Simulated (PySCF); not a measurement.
## Bonding in `F[SiH2][C@](F)(Cl)C[SiH3]`

Compound: C2H7ClF2Si2.
Numbering: `[F:1][SiH2:2][C@:3]([F:4])([Cl:5])[CH2:6][SiH3:7]` (hydrogens: H8, H9 on Si2; H10, H11 on C6; H12, H13, H14 on Si7)

Geometry (GFN2-xTB, Å), atoms numbered from 1 in this order:
```
atom  x, y, z in Å
F1     2.169   -0.451   -1.233
Si2    1.275    0.884   -1.210
C3     0.392    0.837    0.504
F4    -0.646    1.748    0.509
Cl5    1.603    1.493    1.690
C6    -0.113   -0.497    0.994
Si7   -1.602   -1.158   -0.003
H8     2.188    2.006   -1.275
H9     0.314    0.743   -2.290
H10    0.715   -1.205    0.959
H11   -0.412   -0.399    2.040
H12   -2.660   -0.151   -0.037
H13   -1.161   -1.488   -1.360
H14   -2.062   -2.362    0.691
```

Bond orders from the PBE0/pcSseg-1 density (PySCF). Geometry: GFN2-xTB, one conformer, isolated molecule.

(1) How far do the computed orders between heavy atoms stray from the drawn ones?

(2) Give the Mayer order of every bond between heavy atoms, beside its length.

Answers

(1) The largest departure is 0.223, at Si2–C3 (drawn single, 0.777). Drawn single, order below 0.88: Si2–C3 (0.777), C3–F4 (0.867) and C6–Si7 (0.869).

(2) 
```json
{"bond": "F1–Si2", "drawn as": "single", "length (Å)": "1.607", "Mayer order": "0.929"}
{"bond": "Si2–C3", "drawn as": "single", "length (Å)": "1.929", "Mayer order": "0.777"}
{"bond": "C3–F4", "drawn as": "single", "length (Å)": "1.381", "Mayer order": "0.867"}
{"bond": "C3–Cl5", "drawn as": "single", "length (Å)": "1.818", "Mayer order": "1.009"}
{"bond": "C3–C6", "drawn as": "single", "length (Å)": "1.508", "Mayer order": "0.987"}
{"bond": "C6–Si7", "drawn as": "single", "length (Å)": "1.910", "Mayer order": "0.869"}
```

By pair of heavy elements: C–Si: lowest Si2–C3 (0.777, 1.929 Å), highest C6–Si7 (0.869, 1.910 Å).

And the bonds to hydrogen?

H–Si: 0.92 to 0.95 (5 bonds); C–H: 0.93 (2 bonds).

Sum the orders of all bonds at each heavy atom with more than one neighbour and set the sums beside the valence in the SMILES.

Si2 3.550 (drawn 4), C3 3.640 (drawn 4), C6 3.712 (drawn 4), Si7 3.713 (drawn 4). Orders between atoms that aren't bonded are not in these sums.

Mayer orders depend on the basis set.

The run behind these numbers computed NMR shieldings as well. The run took 47 s wall (with the writing of density and orbital grids) on one thread, Arm Neoverse N1, no GPU (shared host).
